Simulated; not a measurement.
C2H6O2Si2, SMILES `O=CC1([SiH3])O[SiH2]1`, charge 0, multiplicity 1.

(1) Give a relaxed structure at PBE0-D4/def2-TZVP (the Gaussian-basis code of the program). (An estimate is asked.)

Answers

(1) Computed: 
Z-matrix (Å, degrees):
```
C
C 1 1.473
O 1 1.488 2 113.3
Si 1 1.885 2 117.3 3 -139.7
Si 1 1.831 2 117.3 3 65.5
O 2 1.205 1 123.6 3 167.2
H 2 1.112 1 114.4 3 -12.4
H 4 1.486 1 106.8 2 177.5
H 4 1.484 1 110.3 2 58.4
H 4 1.481 1 109.9 2 -63.7
H 5 1.476 1 121.1 2 -1.7
H 5 1.475 1 120.2 2 155.2
```
This is one stationary point; other conformers may exist.

Wall-clock time of a run on this molecule (12 atoms): PBE0-D4/def2-TZVP relaxation, 76 s. It ran on 4 threads of Arm Neoverse V1. The host was shared with other jobs. The program was a development build.
